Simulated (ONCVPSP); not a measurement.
## curium (Cm): one change to an ONCV potential, before and after

- Element: Cm
- Generator: ONCVPSP 4.0.1
- Type: optimised norm-conserving Vanderbilt (ONCV)
- Functional: PBE
- Relativity: scalar-relativistic
- Frozen core: [Xe] 4f14 5d10
- Valence charge: 18
- Reference configuration: 5f6 6s2 6p6 6d2 7s2
- Partial waves: 6s+7s: rc 2.50 bohr, ncon 4, nbas 9, qcut 4.6 1/bohr, 2 projectors; 6p: rc 2.40 bohr, ncon 4, nbas 7, qcut 6.7 1/bohr, 2 projectors, debl 4 Ha; 6d: rc 3.85 bohr, ncon 4, nbas 9, qcut 3.2 1/bohr, 1 projector; 5f: rc 1.30 bohr, ncon 4, nbas 9, qcut 12.4 1/bohr, 1 projector
- Local potential: polynomial inside 1.25 bohr (lpopt 5, dvloc0 0 Ha)
- Core correction: none

All-electron outer shells of the reference configuration (PBE, scalar-relativistic, ld1.x):

```tsv
shell	level (eV)	outermost node (bohr)	outermost maximum (bohr)
5d	-125.97	0.40	0.73
6s	-59.31	0.71	1.22
6p	-28.36	0.81	1.47
5f	-10.59	0.40	0.90
7s	-4.94	1.58	3.15
6d	-2.87	0.97	2.14
```

Change: local potential polynomial inside 1.25 bohr (lpopt 5, dvloc0 0.5 Ha).

Cutoffs: the cutoffs (Ha) at which the residual kinetic energy of the hardest occupied pseudo-wave falls to 1 and 0.1 mHa per electron; they do not see the model core or the augmentation charge, which bear on the density cutoff. Errors are all-electron minus pseudo energies relative to the spin-unpolarised reference configuration.

What does the change do?

The potential gets neither clearly harder nor softer (61 Ha and 69 Ha → 61 Ha and 69 Ha); both files keep a bound ghost (s); the errors of the 4 common tests hardly move; the range in which the p phases agree widens (upper end 2.3 → at the end of the scan).

```tsv
quantity	base	changed
cutoff, loose	61 Ha	61 Ha
cutoff, tight	69 Ha	69 Ha
bound ghosts	s	s
GHOST(+) flags under 300 eV	d at 36.3 eV, p at 64.1 eV	d at 41.7 eV, p at 72.0 eV
error for 5f7 6s2 6p6 6d1 7s2, meV [ΔE -6.30 eV]	-206	-210
error for 5f7 6s2 6p6 6d1 7s1, meV [ΔE 0.84 eV]	-163	-166
error for 5f7 6s2 6p6 6d1 7s0, meV [ΔE 13.67 eV]	-113	-116
error for 5f8 6s2 6p6 6d1 7s0, meV [ΔE -0.72 eV]	-329	-337
s: phases at 2.53 bohr within 0.05 rad from the reference energy up to (Ha; the scan ends near 5)	3.2	3.3
p: phases at 2.43 bohr within 0.05 rad from the reference energy up to (Ha; the scan ends near 5)	2.3	to the end of the scan
d: phases at 3.90 bohr within 0.05 rad from the reference energy up to (Ha; the scan ends near 5)	0.3	0.3
f: phases at 1.32 bohr within 0.05 rad from the reference energy up to (Ha; the scan ends near 5)	4.5	4.4
```

 A true bound ghost makes a file unfit for plane-wave use even where its test errors are small: the radial tests pick states by their node count and pass the ghost by.

Timing: two timed runs behind this took 5.5 s of wall time each, on one thread (processor not recorded).
